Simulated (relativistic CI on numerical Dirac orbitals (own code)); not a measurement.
Electric-dipole lines of Pa XLIII

Computed by Dirac-Coulomb-Breit CI, separate exchange-only KLI orbitals for each configuration, model QED (radiative potential, 1s self-energy scaled to tabulated hydrogen-like ionisation energies), unscaled Slater integrals (own radial code, finite nucleus).

Configurations in the expansion (outside the closed core [Ar] 3d10): 4s²4p⁶4d¹⁰4f³, 4s²4p⁶4d⁹4f⁴, 4s²4p⁶4d¹⁰4f²5s, 4s²4p⁵4d¹⁰4f⁴, 4s²4p⁶4d¹⁰4f²5p, 4s²4p⁶4d¹⁰4f5s², 4s4p⁶4d¹⁰4f⁴, 4s²4p⁶4d¹⁰4f5s5p, 4s²4p⁶4d¹⁰4f²5d, 4s²4p⁶4d⁹4f³5s, 4s²4p⁶4d⁹4f²5s², 4s²4p⁶4d¹⁰4f²6s, 4s4p⁶4d¹⁰4f²5s². Levels of other configurations are missing.

```
λ vac (Å)                       Lower                      Upper   A (s⁻¹)  E lower (eV)  E upper (eV)
   37.977    4s²4p⁶4d¹⁰4f³ ⁴I°9/2 [1]   4s²4p⁶4d⁹4f⁴ ²G9/2 [198]  3.84e+10         0.000       326.474
   38.010    4s²4p⁶4d¹⁰4f³ ⁴I°9/2 [1]   4s²4p⁶4d⁹4f⁴ ⁴H7/2 [195]  1.93e+10         0.000       326.186
   38.101    4s²4p⁶4d¹⁰4f³ ⁴I°9/2 [1]   4s²4p⁶4d⁹4f⁴ ⁴I9/2 [188]  1.71e+11         0.000       325.410
   38.150    4s²4p⁶4d¹⁰4f³ ⁴I°9/2 [1]   4s²4p⁶4d⁹4f⁴ ⁴H9/2 [181]  2.33e+11         0.000       324.994
   38.209    4s²4p⁶4d¹⁰4f³ ⁴I°9/2 [1]   4s²4p⁶4d⁹4f⁴ ⁴F9/2 [174]  8.30e+09         0.000       324.493
   38.376    4s²4p⁶4d¹⁰4f³ ⁴I°9/2 [1]   4s²4p⁶4d⁹4f⁴ ⁴H7/2 [164]  4.73e+10         0.000       323.075
   38.394    4s²4p⁶4d¹⁰4f³ ⁴I°9/2 [1]   4s²4p⁶4d⁹4f⁴ ²G7/2 [163]  2.25e+11         0.000       322.923
   38.460    4s²4p⁶4d¹⁰4f³ ⁴I°9/2 [1]   4s²4p⁶4d⁹4f⁴ ²G9/2 [157]  7.61e+09         0.000       322.372
   38.474    4s²4p⁶4d¹⁰4f³ ⁴I°9/2 [1]   4s²4p⁶4d⁹4f⁴ ⁴F9/2 [155]  1.20e+10         0.000       322.251
   38.780    4s²4p⁶4d¹⁰4f³ ⁴I°9/2 [1]   4s²4p⁶4d⁹4f⁴ ⁴F7/2 [135]  2.06e+10         0.000       319.715
   39.058    4s²4p⁶4d¹⁰4f³ ²D°3/2 [2]   4s²4p⁶4d⁹4f⁴ ⁴F3/2 [180]  4.19e+10         7.390       324.827
   39.272    4s²4p⁶4d¹⁰4f³ ⁴I°9/2 [1]   4s²4p⁶4d⁹4f⁴ ⁴I9/2 [113]  8.46e+09         0.000       315.708
   39.350   4s²4p⁶4d¹⁰4f³ ⁴I°11/2 [3]  4s²4p⁶4d⁹4f⁴ ⁴H13/2 [200]  9.31e+09        11.682       326.764
   39.352    4s²4p⁶4d¹⁰4f³ ⁴I°9/2 [1]   4s²4p⁶4d⁹4f⁴ ⁴H9/2 [109]  6.69e+09         0.000       315.062
   39.386   4s²4p⁶4d¹⁰4f³ ⁴I°11/2 [3]   4s²4p⁶4d⁹4f⁴ ²G9/2 [198]  8.38e+09        11.682       326.474
   39.857    4s²4p⁶4d¹⁰4f³ ⁴G°5/2 [4]   4s²4p⁶4d⁹4f⁴ ²G7/2 [163]  1.63e+10        11.851       322.923
   40.326    4s²4p⁶4d¹⁰4f³ ²G°7/2 [9]   4s²4p⁶4d⁹4f⁴ ⁴G9/2 [193]  1.30e+10        18.723       326.180
   40.482    4s²4p⁶4d¹⁰4f³ ²G°7/2 [9]   4s²4p⁶4d⁹4f⁴ ⁴H9/2 [181]  1.48e+10        18.723       324.994
   40.530    4s²4p⁶4d¹⁰4f³ ²G°9/2 [5]  4s²4p⁶4d⁹4f⁴ ⁴K11/2 [149]  9.79e+09        15.761       321.665
   40.766  4s²4p⁶4d¹⁰4f³ ²K°15/2 [10]  4s²4p⁶4d⁹4f⁴ ⁴K17/2 [184]  9.23e+09        21.147       325.287
```

Terms are leading LS components. Brackets give the number of a level in order of energy, since labels repeat. The list gives strong lines, with weight on those to low levels, without lines whose two gauges differ by over a factor of 2.5, among the lowest 200 of 2977 levels, so that lines to higher ones, which can be the strongest, are missing. Levels whose partners in the same complex of configurations lie outside the list can be far off, and so can their lines. Rates are taken at the computed energies, electric ones in the length gauge.

At this charge energies of transitions that change n are usually good to better than 1 %, and those within a shell (Δn = 0) to a few per cent.

LS names give the leading component of a level, which can be under half, so a name can repeat, a term be missing and a line seem to break the LS rules.

Time and hardware: the calculation behind this needed 1.4 s of wall time on one thread (processor not recorded).
